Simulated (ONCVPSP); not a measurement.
Building the ONCV potential for plutonium (Pu) (LDA (Perdew-Wang 92), scalar-relativistic).

plutonium (Pu), optimised norm-conserving Vanderbilt (ONCV), made with ONCVPSP 4.0.1 (LDA (Perdew-Wang 92), scalar-relativistic). Core [Xe] 4f14 5d10, reference 5f5 6s2 6p6 6d1 7s2. Waves: 6s+7s: rc 2.15 bohr, ncon 4, nbas 7, qcut 4.9 1/bohr, 2 projectors; 6p: rc 1.85 bohr, ncon 5, nbas 9, qcut 3.7 1/bohr, 3 projectors, debl 2.4 Ha; 6d: rc 2.70 bohr, ncon 5, nbas 9, qcut 3.6 1/bohr, 2 projectors, debl 2.6 Ha; 5f: rc 1.85 bohr, ncon 4, nbas 8, qcut 9.9 1/bohr, 2 projectors, debl 3.4 Ha. Local part: polynomial inside 1.15 bohr (lpopt 5, dvloc0 6 Ha). Core correction: polynomial model core, fcfact 0.2.

All-electron outer shells of the reference configuration (LDA (PZ), scalar-relativistic, ld1.x):

| shell | level (eV) | outermost node (bohr) | outermost maximum (bohr) |
| --- | --- | --- | --- |
| 5d | -110.21 | 0.41 | 0.76 |
| 6s | -52.23 | 0.75 | 1.28 |
| 6p | -24.82 | 0.85 | 1.54 |
| 5f | -5.28 | 0.42 | 0.98 |
| 7s | -4.56 | 1.67 | 3.34 |
| 6d | -2.35 | 1.02 | 2.33 |

Task: Does the generator finish with these settings?

Result: Yes, a potential is produced and its reference levels are reproduced.

Task: Estimate the cutoffs (Ha) at which the residual kinetic energy of the hardest occupied pseudo-wave falls to 1 and 0.1 mHa per electron.

Result: 65 Ha and 77 Ha.

Task: Does the potential have ghost states?

Result: Ghosts flagged at negative energy: s at -85.2 eV; GHOST(+) flagged for d at 135.1 eV, p at 183.8 eV. A true bound ghost makes a file unfit for plane-wave use.

Task: Which valence shell sets the plane-wave cutoff?

Result: 6p: 65 Ha for 1 mHa per electron, against 37 Ha for 5f.

Task: Tests: 5f6 6s2 6p6 6d0 7s2; 5f6 6s2 6p6 6d0 7s1; 5f6 6s2 6p6 6d0 7s0; 5f7 6s2 6p6 6d0 7s0. Which has the largest error in its energy relative to the reference configuration, and how large is it?

Result: 5f6 6s2 6p6 6d0 7s2, with -50 meV (all-electron minus pseudo) on -1.81 eV.

Run time: the ONCVPSP run behind this needed 11 s (wall time) on one thread (processor not recorded).
